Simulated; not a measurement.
Question: These are the eigenvalues of the occupied orbitals of an atom or ion with whole-number occupations (eV). Calculated with a radial shooting solver on a logarithmic mesh with Libxc functionals: Dirac Kohn-Sham, PBE, spin-unpolarised, spherical densities, point nucleus.

| orbital | eigenvalue |
|---|---|
| 1s1/2 | -135464.0 |
| 2s1/2 | -25931.36 |
| 2p1/2 | -25040.97 |
| 2p3/2 | -19767.59 |
| 3s1/2 | -6681.720 |
| 3p1/2 | -6279.577 |
| 3p3/2 | -5044.188 |
| 3d3/2 | -4429.035 |
| 3d5/2 | -4188.459 |
| 4s1/2 | -1770.313 |
| 4p1/2 | -1586.288 |
| 4p3/2 | -1254.044 |
| 4d3/2 | -968.0252 |
| 4d5/2 | -908.5040 |
| 4f5/2 | -531.7024 |
| 4f7/2 | -515.3919 |
| 5s1/2 | -410.6244 |
| 5p1/2 | -336.0139 |
| 5p3/2 | -251.6786 |
| 5d3/2 | -143.6945 |
| 5d5/2 | -131.1950 |
| 6s1/2 | -66.6814 |
| 6p1/2 | -44.8633 |
| 6p3/2 | -31.8887 |
| 5f5/2 | -15.3847 |
| 5f7/2 | -13.7675 |
| 6f5/2 | -2.4868 |

Which element is it, and in what charge state? The configuration may be excited. Open shells, if any, fill j = l - 1/2 first.

Answer: Z = 98, californium, charge +1: Cf+ in [Rn] 5f10 6f1. The list shows which subshells hold electrons but not how many an open one holds; the 1s level, -4978.2 hartree, gives Z - s = 99.8 by -(Z - s)^2/2, which with screening and relativity narrows Z to a few neighbours, and the depths of the outer levels then fix element, charge and occupations together.

Cost: the run behind this needed 0.21 s on one thread (processor not recorded).
